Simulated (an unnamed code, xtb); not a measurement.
# C5H6Cl2O: which of two isomers lies lower

Structure I is `ClC(Cl)[C@@H]1CC=CO1`, a singlet and structure II is `CC(=O)/C(Cl)=C(/C)Cl`, a singlet. Both are isolated molecules in the gas phase, relaxed with B3LYP-D3(BJ)/def2-SVP, each in the lowest conformer that the search found.

I (Å):

```json
{"atom": "C", "x (Å)": "-1.3508", "y (Å)": "-0.4747", "z (Å)": "0.3602"}
{"atom": "C", "x (Å)": "-0.6585", "y (Å)": "0.6390", "z (Å)": "-0.4237"}
{"atom": "C", "x (Å)": "-0.7339", "y (Å)": "0.5107", "z (Å)": "-1.9674"}
{"atom": "C", "x (Å)": "0.7252", "y (Å)": "0.3729", "z (Å)": "-2.3298"}
{"atom": "C", "x (Å)": "1.4525", "y (Å)": "0.4355", "z (Å)": "-1.2121"}
{"atom": "Cl", "x (Å)": "-0.7637", "y (Å)": "-2.0975", "z (Å)": "-0.1183"}
{"atom": "Cl", "x (Å)": "-3.1287", "y (Å)": "-0.3328", "z (Å)": "0.1392"}
{"atom": "O", "x (Å)": "0.7332", "y (Å)": "0.6220", "z (Å)": "-0.0644"}
{"atom": "H", "x (Å)": "-1.1466", "y (Å)": "-0.3735", "z (Å)": "1.4315"}
{"atom": "H", "x (Å)": "-1.0887", "y (Å)": "1.5865", "z (Å)": "-0.0615"}
{"atom": "H", "x (Å)": "-1.2076", "y (Å)": "1.3945", "z (Å)": "-2.4245"}
{"atom": "H", "x (Å)": "-1.3309", "y (Å)": "-0.3671", "z (Å)": "-2.2651"}
{"atom": "H", "x (Å)": "1.1124", "y (Å)": "0.2277", "z (Å)": "-3.3364"}
{"atom": "H", "x (Å)": "2.5302", "y (Å)": "0.3662", "z (Å)": "-1.0653"}
```

II (Å):

```xyz
14

C    -0.0374    0.2310   -1.0819
C     0.7263   -0.9203   -0.4597
C     0.5796   -1.1375    1.0258
C     1.1484   -2.1206    1.7678
C     0.9884   -2.3209    3.2425
Cl   -0.4524    0.0290    1.8572
Cl    2.1797   -3.3231    1.0527
O     1.4304   -1.6428   -1.1306
H     0.2630    1.1912   -0.6348
H    -1.1196    0.1274   -0.9085
H     0.1738    0.2346   -2.1583
H     0.5733   -3.3234    3.4349
H     1.9770   -2.2853    3.7281
H     0.3357   -1.5645    3.6908
```

Quicker runs give these differences E(II) − E(I): GFN2-xTB +8.6 kJ/mol; HF/STO-3G +103.6 kJ/mol (at GFN2-xTB geometries); r2SCAN-D4/def2-SVP −25.9 kJ/mol (at GFN2-xTB geometries).

Estimate which is lower in electronic energy at CCSD(T)/def2-SVP + ΔMP2/def2-TZVPP, and by roughly how much.

The CCSD(T)/def2-SVP + ΔMP2/def2-TZVPP calculation puts structure II lower, by 12.8 kJ/mol.

Level by level:

```csv
level,geometry,E(II) − E(I) (kJ/mol),departure from the last row (kJ/mol),"job, with rough time for the two"
GFN2-xTB,GFN2-xTB,+8.6,+21.3,optimisation
HF/STO-3G,GFN2-xTB,+103.6,+116.4,"single point, 0.56 s"
r2SCAN-D4/def2-SVP,GFN2-xTB,−25.9,−13.1,"single point, 6.3 s"
B3LYP-D3(BJ)/def2-SVP,B3LYP-D3(BJ)/def2-SVP,−30.9,−18.1,"optimisation, 98 s"
HF/def2-SVP,B3LYP-D3(BJ)/def2-SVP,−17.1,−4.4,part of the CCSD(T) run
MP2/def2-SVP,B3LYP-D3(BJ)/def2-SVP,−31.2,−18.4,part of the CCSD(T) run
CCSD(T)/def2-SVP,B3LYP-D3(BJ)/def2-SVP,−27.7,−14.9,single point
CCSD(T)/def2-SVP + ΔMP2/def2-TZVPP,B3LYP-D3(BJ)/def2-SVP,−12.8,,"single point, 2.2 min"
```

As drawn, II has 1 C=O in place of 2 C–O. Structure I has a 5-membered ring, II no ring.

GFN2-xTB, HF/STO-3G put the two in the other order. The largest departure from CCSD(T)/def2-SVP + ΔMP2/def2-TZVPP is that of HF/STO-3G, 116.4 kJ/mol. The last row adds to CCSD(T) the change of the MP2 difference between the two basis sets, here +14.9 kJ/mol, a large step that makes the value less sure.

With thermal terms from frequencies at re-optimised GFN2-xTB minima (ideal gas, soft modes damped towards free rotors, one conformer each, 298.15 K, 1 atm): the zero-point term adds −7.6 kJ/mol; ΔH is −15.3 and ΔG −25.7 kJ/mol.

The correlated steps freeze 16 core orbitals. Mirror images aren't counted in ΔG. Codes used: unnamed code, xtb 6.7.1; the last row on 4 threads of Arm Neoverse V1 on a shared host.

Wall time of the runs with 14 atoms in the input: unnamed code (10 runs), 0.28 to 61 s each. They ran on 4 threads of Arm Neoverse V1. Each time covers all that its run computed. The machines were shared with other jobs. The unnamed code was a development build.
